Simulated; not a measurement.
Minus the highest occupied eigenvalue as an estimate of the ionisation energy, Np60+ to Np79+. The LB94 potential has the -1/r tail that LDA and GGA lack but no energy functional. Calculated with a radial shooting solver on a logarithmic mesh with Libxc functionals: scalar-relativistic Kohn-Sham, LB94 model potential, spin-polarised, spherical densities, finite nucleus; open shells are filled with parallel spins first (spin-orbit coupling, left out, can overturn this in heavy ions); Fermi nuclear charge, rms radius 5.7436 fm.

[
 {"species": "Np60+", "configuration": "[Ar] 3d10 4s2 4p3", "HOMO": "4p up", "-e(HOMO) (eV)": "4051.7", "<r> (bohr)": "0.296", "IE, NIST (eV)": "3947", "kind": "theory"},
 {"species": "Np61+", "configuration": "[Ar] 3d10 4s2 4p2", "HOMO": "4p up", "-e(HOMO) (eV)": "4130.7", "<r> (bohr)": "0.295", "IE, NIST (eV)": "4353", "kind": "theory"},
 {"species": "Np62+", "configuration": "[Ar] 3d10 4s2 4p1", "HOMO": "4p up", "-e(HOMO) (eV)": "4210.3", "<r> (bohr)": "0.293", "IE, NIST (eV)": "4441", "kind": "theory"},
 {"species": "Np63+", "configuration": "[Ar] 3d10 4s2", "HOMO": "4s", "-e(HOMO) (eV)": "4700.4", "<r> (bohr)": "0.280", "IE, NIST (eV)": "4658", "kind": "theory"},
 {"species": "Np64+", "configuration": "[Ar] 3d10 4s1", "HOMO": "4s up", "-e(HOMO) (eV)": "4786.5", "<r> (bohr)": "0.279", "IE, NIST (eV)": "4744", "kind": "theory"},
 {"species": "Np65+", "configuration": "[Ar] 3d10", "HOMO": "3d", "-e(HOMO) (eV)": "7669.5", "<r> (bohr)": "0.132", "IE, NIST (eV)": "7610", "kind": "theory"},
 {"species": "Np66+", "configuration": "[Ar] 3d9", "HOMO": "3d down", "-e(HOMO) (eV)": "7842.1", "<r> (bohr)": "0.131", "IE, NIST (eV)": "7770", "kind": "theory"},
 {"species": "Np67+", "configuration": "[Ar] 3d8", "HOMO": "3d down", "-e(HOMO) (eV)": "8015.9", "<r> (bohr)": "0.130", "IE, NIST (eV)": "7950", "kind": "theory"},
 {"species": "Np68+", "configuration": "[Ar] 3d7", "HOMO": "3d down", "-e(HOMO) (eV)": "8190.7", "<r> (bohr)": "0.130", "IE, NIST (eV)": "8130", "kind": "theory"},
 {"species": "Np69+", "configuration": "[Ar] 3d6", "HOMO": "3d down", "-e(HOMO) (eV)": "8366.4", "<r> (bohr)": "0.129", "IE, NIST (eV)": "8310", "kind": "theory"},
 {"species": "Np70+", "configuration": "[Ar] 3d5", "HOMO": "3d up", "-e(HOMO) (eV)": "8580.1", "<r> (bohr)": "0.128", "IE, NIST (eV)": "8480", "kind": "theory"},
 {"species": "Np71+", "configuration": "[Ar] 3d4", "HOMO": "3d up", "-e(HOMO) (eV)": "8760.9", "<r> (bohr)": "0.127", "IE, NIST (eV)": "8890", "kind": "theory"},
 {"species": "Np72+", "configuration": "[Ar] 3d3", "HOMO": "3d up", "-e(HOMO) (eV)": "8942.8", "<r> (bohr)": "0.127", "IE, NIST (eV)": "9070", "kind": "theory"},
 {"species": "Np73+", "configuration": "[Ar] 3d2", "HOMO": "3d up", "-e(HOMO) (eV)": "9125.7", "<r> (bohr)": "0.126", "IE, NIST (eV)": "9270", "kind": "theory"},
 {"species": "Np74+", "configuration": "[Ar] 3d1", "HOMO": "3d up", "-e(HOMO) (eV)": "9309.4", "<r> (bohr)": "0.125", "IE, NIST (eV)": "9450", "kind": "theory"},
 {"species": "Np75+", "configuration": "[Ar]", "HOMO": "3p", "-e(HOMO) (eV)": "10253.2", "<r> (bohr)": "0.140", "IE, NIST (eV)": "9970", "kind": "theory"},
 {"species": "Np76+", "configuration": "[Ne] 3s2 3p5", "HOMO": "3p down", "-e(HOMO) (eV)": "10419.1", "<r> (bohr)": "0.139", "IE, NIST (eV)": "10130", "kind": "theory"},
 {"species": "Np77+", "configuration": "[Ne] 3s2 3p4", "HOMO": "3p down", "-e(HOMO) (eV)": "10585.4", "<r> (bohr)": "0.138", "IE, NIST (eV)": "10300", "kind": "theory"},
 {"species": "Np78+", "configuration": "[Ne] 3s2 3p3", "HOMO": "3p up", "-e(HOMO) (eV)": "10777.1", "<r> (bohr)": "0.138", "IE, NIST (eV)": "10470", "kind": "theory"},
 {"species": "Np79+", "configuration": "[Ne] 3s2 3p2", "HOMO": "3p up", "-e(HOMO) (eV)": "10945.9", "<r> (bohr)": "0.137", "IE, NIST (eV)": "11730", "kind": "theory"}
]

Reference values: NIST Atomic Spectra Database (exp. = measured, semi-emp. = semi-empirical, theory = theoretical value adopted there). Open shells are spherical and high-spin; term and fine-structure splittings are not resolved. Spin-orbit splitting is averaged out at the scalar-relativistic level.

Cost: 20 timed runs behind this took 0.22 to 0.35 s of wall time each (median 0.27 s), on one thread (processor not recorded).
